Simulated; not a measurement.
Input (CCSD(T)/aug-cc-pVDZ):

Input:
```yaml
crystal:
  periodic: [false, false, false]
  atoms:
    - {symbol: B, position_ang: [0.62682402, 0.11216983, 0.51328643]}
    - {symbol: N, position_ang: [-0.55385198, -0.02865833, -0.18505523]}
    - {symbol: H, position_ang: [1.60840647, -0.18876584, -0.13186774]}
    - {symbol: H, position_ang: [-0.86556266, -0.17147495, -1.13917776]}
basis:
  gaussian:
    orbitals: aug-cc-pVDZ
magnetization: {spin_polarized: true, initial_magnetization: 2}
correlation: {method: ccsd_t, electrons: outside_noble_gas}
output: {forces: true}
```

Output:

```
Functional definition: HF
integrals: 0.06 GiB planned
626 factors; integrals over basis functions are off by at most 8.7e-4 eV
mean field: 0.11 GiB planned
mean field evaluation 1: about -2179.9361 eV, gradient 1.7e1 eV
mean field evaluation 2: about -2179.9366 eV, gradient 1.7e1 eV
mean field evaluation 4: about -2182.1958 eV, gradient 2.9e0 eV
mean field evaluation 8: about -2182.3556 eV, gradient 2.0e-1 eV
mean field evaluation 16: about -2182.1958 eV, gradient 2.9e0 eV
mean field evaluation 32: about -2182.3605 eV, gradient 1.9e-3 eV
mean field evaluation 64: about -2181.7190 eV, gradient 1.1e0 eV
mean field evaluation 96: about -2181.7549 eV, gradient 3.1e-3 eV
mean field evaluation 128: about -2179.1240 eV, gradient 4.3e-3 eV
mean field evaluation 160: about -2178.8889 eV, gradient 2.6e-1 eV
mean field evaluation 192: about -2176.9810 eV, gradient 5.6e-1 eV
mean field -2182.36050521 eV, -80.2002693094 hartree, gradient 2.4e-6 eV, S^2 2.009583; 9 other end points of the search recorded, 0 dependent functions left out
determinant -2182.36050521 eV, -80.2002693094 hartree, with singles and doubles -2188.73844576 eV, -80.4346543015 hartree
determinant -2181.75489231 eV, -80.1780134457 hartree, with singles and doubles -2188.00348561 eV, -80.4076450141 hartree
determinant -2179.12397074 eV, -80.0813288613 hartree, with singles and doubles -2185.61303003 eV, -80.3197973919 hartree
determinant -2178.88828900 eV, -80.0726677172 hartree, with singles and doubles -2185.37071474 eV, -80.3108924694 hartree
2 core orbitals not correlated
reference -2182.36050521 eV, -80.2002693094 hartree; 6, 4 occupied and 56, 58 virtual orbitals, 626 factors
densities: 0.32 GiB planned
second order -5.58652805 eV of doubles, -0.00000000 eV of singles
coupled cluster: 0.24 GiB planned
cycle   1  -6.36225392 eV  change   -2.2e-1 eV  update   1.9e-2
cycle   2  -6.37529711 eV  change   -1.3e-2 eV  update   6.2e-3
cycle   3  -6.37817113 eV  change   -2.9e-3 eV  update   3.1e-3
cycle   4  -6.37998217 eV  change   -1.8e-3 eV  update   1.8e-3
cycle   5  -6.38073189 eV  change   -7.5e-4 eV  update   1.4e-3
cycle   6  -6.38177711 eV  change   -1.0e-3 eV  update   1.2e-3
cycle   7  -6.38241360 eV  change   -6.4e-4 eV  update   9.3e-4
cycle   8  -6.38258098 eV  change   -1.7e-4 eV  update   6.9e-4
cycle   9  -6.38243549 eV  change    1.5e-4 eV  update   4.4e-4
cycle  10  -6.38227835 eV  change    1.6e-4 eV  update   2.1e-4
cycle  11  -6.38225134 eV  change    2.7e-5 eV  update   8.7e-5
cycle  12  -6.38223047 eV  change    2.1e-5 eV  update   3.8e-5
cycle  13  -6.38222146 eV  change    9.0e-6 eV  update   1.5e-5
cycle  14  -6.38221826 eV  change    3.2e-6 eV  update   6.0e-6
cycle  15  -6.38221661 eV  change    1.6e-6 eV  update   2.2e-6
cycle  16  -6.38221572 eV  change    8.9e-7 eV  update   1.0e-6
cycle  17  -6.38221502 eV  change    7.0e-7 eV  update   5.6e-7
cycle  18  -6.38221464 eV  change    3.8e-7 eV  update   3.4e-7
cycle  19  -6.38221444 eV  change    2.0e-7 eV  update   2.4e-7
perturbative correction -0.20809051 eV, -0.0076471853 hartree
the calculation of the forces begins
Total energy: -2188.95081016 eV, -80.4424585494 hartree
Atom 0 at     0.626824     0.112170     0.513286 Å, force     0.574833     0.166442     0.695977 eV/Å
Atom 1 at    -0.553852    -0.028658    -0.185055 Å, force    -0.745395    -0.022456    -0.169877 eV/Å
Atom 2 at     1.608406    -0.188766    -0.131868 Å, force     0.274587    -0.076618    -0.190151 eV/Å
Atom 3 at    -0.865563    -0.171475    -1.139178 Å, force    -0.104026    -0.067369    -0.335949 eV/Å
Dipole moment:    -0.153638    -0.035363    -0.337968 e Å
```
